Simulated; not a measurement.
Reactions of FGaH₄SeSi, SMILES `F[SiH]([GaH2])[SeH]`.

Calculated with an electronic-structure code (gas phase, PBE0-D4/def2-TZVP geometries, no zero-point term in ΔE). CCSD(T)/CBS is the MP2 limit (def2-TZVPP, def2-QZVPP) plus CCSD(T) − MP2 in def2-TZVPP, frozen cores. This one scheme is used for every species. Functionals use def2-TZVPP. For Ga, Ge, Se outer-core shells are correlated without core-valence functions, which leaves a few kJ/mol of doubt a bond. Scalar relativity is left out up to krypton. Each species was taken in one conformer, which may not be the lowest. Close contacts that the SMILES don't draw, and that count in the energies: Ga···O 2.19 Å in `OP[SiH2][GaH2]`; Se···B 2.25 Å in `B[SiH](F)[SeH]`; O···Ga 2.33 Å in `C[B]([GaH2])CO`.

```csv
reaction,CCSD(T)/CBS(def2) (kcal/mol)
`F[SiH]([GaH2])[SeH]` + `O[SiH2]PO` → `O[SiH](F)[SeH]` + `OP[SiH2][GaH2]`,?
`F[SiH]([GaH2])[SeH]` + `N[SiH2][SiH3]` → `N[SiH]([SiH3])[SeH]` + `F[SiH2][GaH2]`,1.6
`F[SiH]([GaH2])[SeH]` + `O[SiH3]` → `F[SiH]([SeH])O[SiH3]` + `[GaH3]`,-26.7
`F[SiH]([GaH2])[SeH]` + H₂O → `O[SiH](F)[SeH]` + `[GaH3]`,?
`F[SiH]([GaH2])[SeH]` + H₂ → `F[SiH2][GaH2]` + H₂Se,14.6
`F[SiH]([GaH2])[SeH]` + `N=CO` → `O/C=[N]/[GaH2]` + `F[SiH2][SeH]`,?
`F[SiH]([GaH2])[SeH]` + `C=N[SiH](N)O` → `C=N[SiH](O)[GaH2]` + `N[SiH](F)[SeH]`,3.9
`F[SiH]([GaH2])[SeH]` + `[F][GeH2][O][SiH3]` → `F[SiH]([SeH])O[SiH3]` + `[F][GeH2][GaH2]`,-21.5
`F[SiH]([GaH2])[SeH]` + `BC=O` → `O=[CH][GaH2]` + `B[SiH](F)[SeH]`,9.6
`F[SiH]([GaH2])[SeH]` + `CB(C)CO` → `C[B]([GaH2])CO` + `C[SiH](F)[SeH]`,1.0
```

Question: Fill in the missing values. (An estimate is asked.)

Answer: the program gave: `F[SiH]([GaH2])[SeH]` + `O[SiH2]PO` → `O[SiH](F)[SeH]` + `OP[SiH2][GaH2]`: -16.2 kcal/mol; `F[SiH]([GaH2])[SeH]` + H₂O → `O[SiH](F)[SeH]` + `[GaH3]`: -22.0 kcal/mol; `F[SiH]([GaH2])[SeH]` + `N=CO` → `O/C=[N]/[GaH2]` + `F[SiH2][SeH]`: -5.8 kcal/mol.

Largest T1 diagnostic: 0.021, for `BC=O`.

Wall times of runs on species here (2 to 14 atoms): PBE0-D4/def2-TZVPP single point (27 runs), 0.05 to 7.5 s each on 2 to 4 threads, plus one NVIDIA H100 GPU for one of the runs; PBE0-D4/def2-TZVP vibrational analysis (23 runs), 0.15 s to 3.9 min each on 2 to 4 threads, plus one NVIDIA H100 GPU for 3 of the runs. They ran on various AMD EPYC, Arm Neoverse and Intel Xeon processors (where recorded). Some hosts and some GPUs were shared with other jobs. The program was a development build.
